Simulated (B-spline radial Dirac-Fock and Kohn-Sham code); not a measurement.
# The Ta-like isoelectronic sequence (73 electrons), Z = 73 to 88

Method: Dirac-Fock ΔSCF + Breit + QED. Computed with a radial finite-basis atomic code. Binding energies in eV, tabulated ground configurations. No correlation.

| ion | configuration | 1s | 2s | 3d5/2 | 4d3/2 | outermost level | NIST ionisation energy |
| --- | --- | --- | --- | --- | --- | --- | --- |
| Ta | [Xe] 4f14 5d3 6s2 | 67416.9 | 11694.6 | 1741.6 | 249.8 | 6.50 (5d) | – |
| W⁺ | [Xe] 4f14 5d4 6s1 | 69536.7 | 12122.8 | 1824.9 | 276.0 | 14.08 (6s) | 16.37 ± 0.15 |
| Re²⁺ | [Xe] 4f14 5d5 | 71700.2 | 12562.8 | 1911.4 | 304.4 | 25.59 (5d) | 27 ± 1.6 |
| Os³⁺ | [Xe] 4f14 5d5 | 73911.6 | 13018.9 | 2005.3 | 338.9 | 40.04 (5d) | 41 ± 1.7 |
| Ir⁴⁺ | [Xe] 4f14 5d5 | 76169.1 | 13487.9 | 2103.0 | 376.0 | 56.24 (5d) | 57 ± 1.9 |
| Pt⁵⁺ | [Xe] 4f14 5d5 | 78472.3 | 13969.7 | 2204.4 | 415.5 | 74.03 (5d) | 75 ± 2 |
| Au⁶⁺ | [Xe] 4f14 5d5 | 80822.4 | 14464.4 | 2309.2 | 457.3 | 93.31 (5d) | 94 ± 2 |
| Hg⁷⁺ | [Xe] 4f14 5d5 | 83219.8 | 14972.2 | 2417.4 | 501.2 | 114.0 (5d) | 113.9 ± 2.1 |
| Tl⁸⁺ | [Xe] 4f14 5d5 | 85665.6 | 15493.4 | 2529.0 | 547.3 | 136.1 (5d) | 135 ± 2.2 |
| Pb⁹⁺ | [Xe] 4f14 5d5 | 88160.3 | 16028.1 | 2643.9 | 595.5 | 159.5 (5d) | 158 ± 2.2 |
| Bi¹⁰⁺ | [Xe] 4f14 5d5 | 90705.0 | 16576.5 | 2762.0 | 645.7 | 184.2 (5d) | 183 ± 2.4 |
| Po¹¹⁺ | [Xe] 4f14 5d5 | 93300.0 | 17139.0 | 2883.3 | 697.9 | 210.2 (5d) | 209 ± 2.5 |
| At¹²⁺ | [Xe] 4f14 5d5 | ? | ? | ? | ? | ? | ? |
| Rn¹³⁺ | [Xe] 4f14 5d5 | 98644.9 | 18306.9 | 3135.4 | 808.3 | 265.9 (5d) | 264 ± 3 |
| Fr¹⁴⁺ | [Xe] 4f14 5d5 | 101399.1 | 18913.4 | 3266.2 | 866.4 | 295.6 (5d) | 293 ± 3 |
| Ra¹⁵⁺ | [Xe] 4f14 5d5 | 104207.5 | 19535.1 | 3400.0 | 926.5 | 326.6 (5d) | 324 ± 3 |

Q: Fill in the row of At¹²⁺.

A: 1s 95948.3, 2s 17716.0, 3d5/2 3007.7, 4d3/2 752.1, outermost 237.4 (5d), NIST 236 ± 3 eV.

NIST's values are for the lowest levels; a dash marks a value that is missing or belongs to another shell. Their kind here: measured, semi-empirical, theoretical. Where a p, d or f shell is open in either ion the computed value averages over both j values and all terms, while the table refers to the lowest levels; that difference holds spin-orbit splitting (largest in heavy or highly charged ions), term energies where several electrons share open shells, and correlation, and it can reach 10 % or more.
